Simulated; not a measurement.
Values are calculated unless marked as measured or tabulated.
Ni, configuration [Ar] 3d8 4p2 (not the ground configuration).

Code: a radial shooting solver on a logarithmic mesh with Libxc functionals. Model: Dirac Kohn-Sham, PBEsol, spin-unpolarised, spherical densities, point nucleus; open shells are shared between the two j in proportion to 2j + 1.

Energy parts (hartree):
| part | energy |
|---|---|
| total | -1518.92692 |
| kinetic | 1543.31309 |
| electron-nucleus | -3647.40468 |
| Hartree | 647.00597 |
| exchange-correlation | -61.84130 |

Orbitals (lengths in bohr, moments of r in powers of bohr; r(90%) holds 90 % of the orbital's charge):
1s1/2: occ. 2; eigenvalue (hartree) -301.5661; <r> 0.05412; r(90%) 0.0967; <r^2> 0.003940
2s1/2: occ. 2; eigenvalue (hartree) -36.16136; <r> 0.2449; r(90%) 0.380; <r^2> 0.07086
2p1/2: occ. 2; eigenvalue (hartree) -31.56937; <r> 0.2132; r(90%) 0.350; <r^2> 0.05590
2p3/2: occ. 4; eigenvalue (hartree) -30.92777; <r> 0.2164; r(90%) 0.354; <r^2> 0.05747
3s1/2: occ. 2; eigenvalue (hartree) -4.20484; <r> 0.7409; r(90%) 1.11; <r^2> 0.6345
3p1/2: occ. 2; eigenvalue (hartree) -2.80759; <r> 0.7724; r(90%) 1.19; <r^2> 0.7048
3p3/2: occ. 4; eigenvalue (hartree) -2.72649; <r> 0.7825; r(90%) 1.21; <r^2> 0.7234
3d3/2: occ. 3.2; eigenvalue (hartree) -0.46335; <r> 0.9866; r(90%) 1.73; <r^2> 1.299
3d5/2: occ. 4.8; eigenvalue (hartree) -0.45443; <r> 0.9934; r(90%) 1.74; <r^2> 1.319
4p1/2: occ. 0.666667; eigenvalue (hartree) -0.10560; <r> 3.698; r(90%) 5.80; <r^2> 16.23
4p3/2: occ. 1.33333; eigenvalue (hartree) -0.10281; <r> 3.748; r(90%) 5.87; <r^2> 16.65

The highest occupied level is 4p3/2 at -2.798 eV. Summed over all electrons, <r^2> = 49.57 bohr^2, which gives a Langevin (diamagnetic) susceptibility term of -39.3 x 10^-6 cm^3/mol. The density falls to 0.001 e/bohr^3 at r = 4.86 bohr.

Timing: the run behind this took 0.15 s of wall time on one thread (processor not recorded).
